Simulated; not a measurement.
# A rate constant, worked out

An elementary step of CH6ClNSi, closed shell (CH₆ClNSi ([CH3][SiH]([NH2])[Cl]) → CH₃ClSi ([CH2][SiH][Cl]) + NH₃ (still joined by a long Si–N bond); Si–N, C–H broken or loosened, N–H formed or tightened). The start structure is the reactant molecule, and the electronic barrier above it is 3.014 eV by CCSD(T) at an estimated basis limit (MP2 extrapolated from triple and quadruple zeta, plus CCSD(T) − MP2 in triple zeta). Computed with an electronic-structure code (basis: def2-TZVPP and def2-QZVPP); correlated methods freeze the cores. Extrapolation: Hartree–Fock as exp(−7.88 √X), correlation as X^−2.97. Harmonic wavenumbers at PBE0-D4/def2-TZVP, in cm⁻¹:

Start: 152, 184, 210, 257, 290, 445, 505, 643, 711, 764, 837, 871, 900, 930, 1280, 1444, 1447, 1586, 2246, 3054, 3138, 3149, 3598, 3690.

Saddle: 1274i, 150, 211, 264, 332, 444, 519, 606, 671, 728, 757, 835, 869, 882, 913, 1368, 1523, 1553, 1853, 2248, 3108, 3187, 3506, 3616.

Task: Work out the transition-state-theory rate constant at 900 K from these numbers alone (harmonic vibrations; rotation, path degeneracy and anharmonicity left out), and the Wigner tunnelling factor. Use 1 cm⁻¹ = 1.2398 × 10⁻⁴ eV and k_B = 8.617 × 10⁻⁵ eV/K.

Result: Zero-point energies, half the sums: start 32331/2 cm⁻¹ = 2.0043 eV; saddle, real modes only, 30143/2 cm⁻¹ = 1.8686 eV.
Barrier with zero-point energy: 3.014 + 1.8686 − 2.0043 = 2.8783 eV.
k_BT = 0.07756 eV, so the barrier is 37.11 k_BT.
Vibrational partition functions from the zero-point level, ln q = −Σ ln(1 − exp(−hν/k_BT)): start 10.282, saddle 9.159.
k = (k_BT/h) exp(ln q‡ − ln q) exp(−E0/k_BT), with log₁₀(k_BT/h in s⁻¹) = 13.27: log₁₀ k = 13.27 + (-1.123 − 37.11)/2.3026 = -3.33, so k ≈ 5 × 10^(-4) s⁻¹.
Wigner factor: 1 + (hν‡/k_BT)²/24 = 1 + (2.04)²/24 = 1.17. A change of 1 kcal/mol (0.043 eV) in the barrier would change k by a factor of 1.7 at this temperature.

The T1 diagnostic stays at or below 0.012.

Labels in which every atom is bracketed show which atoms are joined, not bond orders.

For scale, one of the runs: CCSD(T)/def2-TZVPP, 230 basis functions, launched by `dft run in.yaml --threads 4 --pin off --events-out ev --progress --plain --max-ram 9574MiB`. The run took 53 s on 4 CPU threads of an Arm Neoverse V2 (shared host), with 3.8 GiB of host memory at its peak.
